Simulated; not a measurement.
A geometry optimisation was started from the structure below. Si(OH)4, start shape: trigonal monopyramidal.

```xyz
9

Si     0.0977     0.0000    -0.3436
O      0.0977     0.0000     1.4373
H     -0.7814     0.0000     1.8472
O      1.8786     0.0000    -0.3436
H      2.2885     0.0000     0.5355
O     -0.7928     1.5423    -0.3436
H     -0.9977     1.8973    -1.2227
O     -0.7928    -1.5423    -0.3436
H     -0.9977    -1.8973    -1.2227
```
Charge 0, spin multiplicity 1.

Task: Does this structure survive relaxation with PBE0/def2-TZVP, restricted, and what comes out?

Result: After 18 energy evaluations the energy has fallen by 65.3 kcal/mol and the intended bonds are there, in a shape that is tetrahedral. The end point (Cs): saddle of order 2, 286i, 174i cm⁻¹. The lowest imaginary mode moves mainly H7, H9. The symmetry of the start probably held the run here.
Followed downhill from there, the structure relaxes by a further 3.09 kcal/mol and now the bonds are those of the previous point, in a shape that is tetrahedral (now against before: another conformation, the smaller H–O–Si–O torsions being 36/81/82° against 0/27/60/95°). The end point (S4): minimum.

Final distances Si1–O2 1.631 Å, Si1–O4 1.631 Å, Si1–O6 1.631 Å, Si1–O8 1.631 Å; angles at Si1 106, 106, 106, 106, 116, 116°.

Bonds are judged by distance (1.2 times the sum of covalent radii, 1.32 for bridging hydrogen, 1.5 where pieces are held stiffly; atoms across a flat four-ring of two O, N, S or halogen bridges, and doubly bridged s-block atoms, are not joined).
